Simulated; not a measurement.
The same redistribution along the group Mg, Zn, Cd.

Gas-phase electronic energies from the program, PBE0-D4/def2-TZVP geometries. CBS: MP2 limit from def2 TZ/QZ plus the TZ coupled-cluster correction, frozen cores. DFT in def2-TZVPP. def2 core potentials past Kr. For Cd, Ga, Mg outer-core shells are correlated without core-valence functions, which leaves a few kJ/mol of doubt a bond. Scalar relativity is left out up to krypton. Each species was taken in one conformer, which may not be the lowest.

```
                                                                                 reaction  CCSD(T)/CBS(def2) (eV)
`[F][Mg][O][SiH3]` + `[CH3][Ga]([NH2])[Cl]` → `[CH3][Mg][F]` + `[NH2][Ga]([Cl])[O][SiH3]`                    0.99
`[F][Zn][O][SiH3]` + `[CH3][Ga]([NH2])[Cl]` → `[CH3][Zn][F]` + `[NH2][Ga]([Cl])[O][SiH3]`                       ?
`[F][Cd][O][SiH3]` + `[CH3][Ga]([NH2])[Cl]` → `[CH3][Cd][F]` + `[NH2][Ga]([Cl])[O][SiH3]`                   -0.48
```

(1) Fill in the missing values. (An estimate is asked.)

Largest T1 diagnostic: 0.017, for `[F][Zn][O][SiH3]`.

Answers

(1) The calculation gave: `[F][Zn][O][SiH3]` + `[CH3][Ga]([NH2])[Cl]` → `[CH3][Zn][F]` + `[NH2][Ga]([Cl])[O][SiH3]`: -0.13 eV.

Wall times of runs on species here: CCSD(T)/def2-TZVPP single point (6 runs), 4.2 to 98 s each. They ran on 2 to 4 threads of Arm Neoverse V1 or Arm Neoverse V2 (where recorded), plus one NVIDIA H100 GPU for one of the runs. Some shared hosts and GPUs; development build.
